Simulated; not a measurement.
Results of a calculation; reference values are marked as such.
Task: Species: Th19+. Configuration: [Xe] 4f14 5d3. Level of theory: scalar-relativistic Kohn-Sham, SCAN, spin-polarised, spherical densities, finite nucleus; open shells are filled with parallel spins first (spin-orbit coupling, left out, can overturn this in heavy ions); meta-GGA in the generalised Kohn-Sham scheme; Fermi nuclear charge, rms radius 5.7848 fm (a radial shooting solver on a logarithmic mesh with Libxc functionals). Some entries of the table are withheld. Estimate them.

orbital  occ.  eigenvalue (eV)  <1/r> (bohr^-1)
1s up       1        -110433.8            117.9
1s down     1        -110433.7            117.9
2s up       1        -20840.60            27.81
2s down     1        -20840.06            27.81
2p up       3        -17512.34            23.49
2p down     3        -17511.78            23.49
3s up       1        -5531.825            10.28
3s down     1        -5531.573            10.28
3p up       3        -4598.049            9.056
3p down     3        -4597.725            9.056
3d up       5        -3757.062            8.415
3d down     5        -3756.506            8.415
4s up       1        -1685.432            4.481
4s down     1        -1684.498            4.479
4p up       3        -1377.843            3.973
4p down     3        -1376.964            3.973
4d up       5        -1057.220              (1)
4d down     5        -1056.137              (2)
4f up       7        -715.5005            3.253
4f down     7        -714.2923            3.257
5s up       1        -651.2377            2.065
5s down     1        -645.9109            2.073
5p up       3        -550.8549              (3)
5p down     3        -545.0418              (4)
5d up       3        -437.3243              (5)

Result: 
(1) 4d up <1/r> (bohr^-1): 3.593
(2) 4d down <1/r> (bohr^-1): 3.594
(3) 5p up <1/r> (bohr^-1): 1.837
(4) 5p down <1/r> (bohr^-1): 1.843
(5) 5d up <1/r> (bohr^-1): 1.618

The run behind this took 0.26 s of wall time on one thread (processor not recorded).
